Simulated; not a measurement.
Reactions of C2H7GaSe, SMILES `[CH3][Ga]([CH3])[SeH]`.

Isolated molecules relaxed with PBE0-D4/def2-TZVP; ΔE leaves out vibrations. CCSD(T)/CBS is the MP2 limit (def2-TZVPP, def2-QZVPP) plus CCSD(T) − MP2 in def2-TZVPP, frozen cores. This one scheme is used for every species, atoms too. DFT in def2-TZVPP. B3LYP here is the variant with VWN-RPA as its local correlation; programs differ in this. No spin–orbit coupling; open shells (•) take unrestricted orbitals. Spin–orbit coupling would lower the free atoms: a little for C; clearly for Ga, Se. Elements past krypton have def2 core potentials. For Ga, Se, Te outer-core shells are correlated without core-valence functions, so the limit isn't a true one: a few kJ/mol of doubt a bond, and 10 to 20 or more in all where bonds break to atoms. Scalar relativity is left out up to krypton. Each species was taken in one conformer, which may not be the lowest.

| reaction | CCSD(T)/CBS(def2) (kcal/mol) |
| --- | --- |
| `[CH3][Ga]([CH3])[SeH]` → 2 C• + Ga• + 7 H• + Se• | ? |
| `[CH3][Ga]([CH3])[SeH]` + NH₃ → `[CH3][Ga]([CH3])[NH2]` + H₂Se | 16.4 |
| `[CH3][Ga]([CH3])[SeH]` + `N[SiH2][AlH2]` → `N[SiH2][AlH][SeH]` + `[CH3][GaH][CH3]` | -1.5 |
| `[CH3][Ga]([CH3])[SeH]` + H₂Te → `[CH3][Ga]([CH3])[TeH]` + H₂Se | ? |
| `[CH3][Ga]([CH3])[SeH]` + `O[SiH3]` → `[CH3][Ga]([CH3])[O][SiH3]` + H₂Se | 6.3 |
| `[CH3][Ga]([CH3])[SeH]` + `[BH2][AlH][OH]` → `[OH][AlH][BH][SeH]` + `[CH3][GaH][CH3]` | 2.9 |
| `[CH3][Ga]([CH3])[SeH]` + H–F → `[CH3][Ga]([CH3])[F]` + H₂Se | 3.8 |
| `[CH3][Ga]([CH3])[SeH]` + H–F → `[CH3][Ga]([F])[SeH]` + CH₄ | -24.5 |
| `[CH3][Ga]([CH3])[SeH]` → `[CH3]`• + `[CH3][Ga][SeH]`• | 81.3 |
| `[CH3][Ga]([CH3])[SeH]` + `[GaH3]` → `[GaH2][SeH]` + `[CH3][GaH][CH3]` | ? |

Question: Fill in the missing values. (Best estimate.)

Answer: The calculation gave: `[CH3][Ga]([CH3])[SeH]` → 2 C• + Ga• + 7 H• + Se•: +888.5 kcal/mol; `[CH3][Ga]([CH3])[SeH]` + H₂Te → `[CH3][Ga]([CH3])[TeH]` + H₂Se: -1.8 kcal/mol; `[CH3][Ga]([CH3])[SeH]` + `[GaH3]` → `[GaH2][SeH]` + `[CH3][GaH][CH3]`: +0.9 kcal/mol.

Largest T1 diagnostic: 0.014, for `[OH][AlH][BH][SeH]`.

Wall times of runs on species here (2 to 14 atoms): PBE0-D4/def2-TZVPP single point (21 runs), 0.15 to 5.5 s each on 2 to 4 threads, plus one NVIDIA H100 GPU for one of the runs; PBE0-D4/def2-TZVP vibrational analysis (20 runs), 1.2 s to 3.7 min each on 2 to 4 threads, plus one NVIDIA H100 GPU for 2 of the runs. They ran on various AMD EPYC and Arm Neoverse processors (where recorded). Some hosts and some GPUs were shared, so the times are rough. The program was a development build.
